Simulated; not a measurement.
Program: an electronic-structure code.

The input (input.yaml):

```yaml
crystal:
  periodic: [false, false, false]
  atoms:
    - { symbol: Sn, position_ang: [0.086883, 0.054611, 0.072456] }
    - { symbol: Cl, position_ang: [0.543159, 0.271059, 2.349529] }
    - { symbol: Cl, position_ang: [2.230889, 0.010606, -0.849661] }
    - { symbol: Cl, position_ang: [-0.87455, 1.878607, -1.016735] }
    - { symbol: Cl, position_ang: [-0.759096, -2.027447, -0.56784] }
    - { symbol: S, position_ang: [-2.684118, 0.205311, 1.317999] }
    - { symbol: H, position_ang: [-3.376902, -0.260093, 0.255626] }
    - { symbol: H, position_ang: [-2.665366, -1.005452, 1.917025] }
basis:
  gaussian: { orbitals: def2-SVP }
hamiltonian:
  xc: pbe0
  dispersion: d4
neb:
  order_check: false
  images: 5
  f_tol: 0.05
  max_iterations: 8
  final_atoms:
    - { symbol: Sn, position_ang: [-0.60124338, 0.27462352, -0.56120306] }
    - { symbol: Cl, position_ang: [-0.34582087, -1.48544198, 2.96412296] }
    - { symbol: Cl, position_ang: [1.47346691, 0.78497889, 0.3355059] }
    - { symbol: Cl, position_ang: [-0.81078622, 1.49877479, -2.52679861] }
    - { symbol: Cl, position_ang: [-0.76405702, -1.97565349, -1.11014803] }
    - { symbol: S, position_ang: [-2.36671652, 0.82982178, 0.97508516] }
    - { symbol: H, position_ang: [-2.99346185, -0.34040018, 0.70646946] }
    - { symbol: H, position_ang: [-1.09048207, -0.45950134, 2.69536522] }
  initial_path:
    images:
      - { positions_ang: [[0.086883, 0.054611, 0.072456], [0.543159, 0.271059, 2.349529], [2.230889, 0.010606, -0.849661], [-0.87455, 1.878607, -1.016735], [-0.759096, -2.027447, -0.56784], [-2.684118, 0.205311, 1.317999], [-3.376902, -0.260093, 0.255626], [-2.665366, -1.005452, 1.917025]] }
      - { positions_ang: [[0.05853627, 0.03068853, 0.04830749], [0.36346228, 0.1671415, 2.48632241], [2.24500369, -0.01320331, -0.8346818], [-0.94633339, 1.91272395, -0.939356], [-0.89851294, -2.00200718, -0.65124708], [-2.65508426, 0.14796254, 1.16752212], [-3.37542582, -0.44530851, 0.19305875], [-2.29074681, -0.67079552, 2.00847311]] }
      - { positions_ang: [[0.03018953, 0.00676605, 0.02415899], [0.18376557, 0.063224, 2.62311581], [2.25911837, -0.03701261, -0.81970259], [-1.01811679, 1.9468409, -0.861977], [-1.03792989, -1.97656736, -0.73465416], [-2.62605052, 0.09061407, 1.01704524], [-3.37394964, -0.63052401, 0.13049149], [-1.91612762, -0.33613904, 2.09992121]] }
      - { positions_ang: [[0.0018428, -0.01715642, 1.048e-05], [0.00406885, -0.0406935, 2.75990922], [2.27323306, -0.06082192, -0.80472339], [-1.08990018, 1.98095785, -0.784598], [-1.17734683, -1.95112754, -0.81806123], [-2.59701678, 0.03326561, 0.86656836], [-3.37247347, -0.81573952, 0.06792424], [-1.54150844, -0.00148257, 2.19136932]] }
      - { positions_ang: [[-0.19918593, 0.08010356, -0.1870607], [-0.11256106, -0.52227632, 2.82798047], [2.00664434, 0.22111169, -0.42464696], [-0.99686219, 1.82023016, -1.36533153], [-1.03958356, -1.95930286, -0.9154235], [-2.52025003, 0.29878434, 0.90274062], [-3.24613626, -0.65729307, 0.28077265], [-1.39116631, -0.15415549, 2.35936795]] }
      - { positions_ang: [[-0.40021465, 0.17736354, -0.37413188], [-0.22919097, -1.00385915, 2.89605171], [1.74005563, 0.50304529, -0.04457053], [-0.90382421, 1.65950248, -1.94606507], [-0.90182029, -1.96747817, -1.01278577], [-2.44348327, 0.56430306, 0.93891289], [-3.11979905, -0.49884663, 0.49362105], [-1.24082419, -0.30682841, 2.52736659]] }
      - { positions_ang: [[-0.60124338, 0.27462352, -0.56120306], [-0.34582087, -1.48544198, 2.96412296], [1.47346691, 0.78497889, 0.3355059], [-0.81078622, 1.49877479, -2.52679861], [-0.76405702, -1.97565349, -1.11014803], [-2.36671652, 0.82982178, 0.97508516], [-2.99346185, -0.34040018, 0.70646946], [-1.09048207, -0.45950134, 2.69536522]] }
  spring: -5.0
```

Launched with:

```bash
$ dft run input.yaml --threads 4 --pin off --max-ram 5120MiB --backend cpu --events-out ev --progress --plain --runs-dir out
```

Question: Does this input run?

Answer: The input was rejected before any iteration.

```
Error: invalid value for `neb.spring`: must be finite and > 0; got -5 eV/Å²
```

Timing: the PBE0-D4/def2-SVP path search behind this (8 atoms in its input) lasted 0.03 s of wall time on 4 threads of Arm Neoverse V2. The host was shared, and the program was a development build.
